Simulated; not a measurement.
Values are calculated unless marked as measured or tabulated.
Coulomb parameter of the 5f shell of the curium ion Cm3+ in the model configuration [Rn] 5f6 7p1, as a second difference U = [E(n + 0.25) + E(n - 0.25) - 2 E(n)] / (0.25)^2 with all orbitals relaxed. "Bare": the charge of the atom changes with n. "Screened": the 7p shell takes up the change at fixed total charge, which measures U(5f,5f) + U(7p,7p) - 2 U(5f,7p). Code: a radial shooting solver on a logarithmic mesh with Libxc functionals. Model: scalar-relativistic Kohn-Sham, r2SCAN, spin-unpolarised, spherical densities, finite nucleus; meta-GGA in the generalised Kohn-Sham scheme; Fermi nuclear charge, rms radius 5.8153 fm.

case                 configuration  E - E(n) (eV)
start                 [Rn] 5f6 7p1          0.000
bare +0.25         [Rn] 5f6.25 7p1         -9.093
bare -0.25         [Rn] 5f5.75 7p1         10.048
screened +0.25  [Rn] 5f6.25 7p0.75         -4.728
screened -0.25  [Rn] 5f5.75 7p1.25          5.077

U(bare) = 15.285 eV, U(screened by 7p) = 5.576 eV, against the Slater integral F0(5f,5f) = 21.485 eV with frozen orbitals.

Time and hardware: 5 timed runs behind this took 0.17 s of wall time each, on one thread (processor not recorded).
